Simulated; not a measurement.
The numbers below are computed, except where a source is named.
Species: the astatine ion At3+. Configuration: [Xe] 4f14 5d10 6s1.5 6p2.5 (fractional occupations, a model configuration). Code: a radial shooting solver on a logarithmic mesh with Libxc functionals. Model: Dirac Kohn-Sham, RPBE, spin-unpolarised, spherical densities, finite nucleus; open shells fill j = l - 1/2 first; Fermi nuclear charge, rms radius 5.5391 fm.

Spin-orbit splittings of the eigenvalues, e(l+1/2) - e(l-1/2), with zeta = 2 splitting/(2l+1) and mean radii in bohr:

shell,occ.,splitting (eV),zeta (eV),<r> j=l-1/2,<r> j=l+1/2
2p,6,2600,1733,0.05196,0.06126
3p,6,586.0,390.7,0.1559,0.1728
3d,10,123.2,49.30,0.1498,0.1548
4p,6,146.3,97.55,0.3632,0.3982
4d,10,27.30,10.92,0.4000,0.4109
4f,14,6.496,1.856,0.4148,0.4207
5p,6,29.80,19.86,0.8346,0.9196
5d,10,3.960,1.584,1.094,1.129
6p,2.5,4.201,2.801,2.107,2.326

Cost: the run behind this took 0.18 s (wall time) on one thread (processor not recorded).
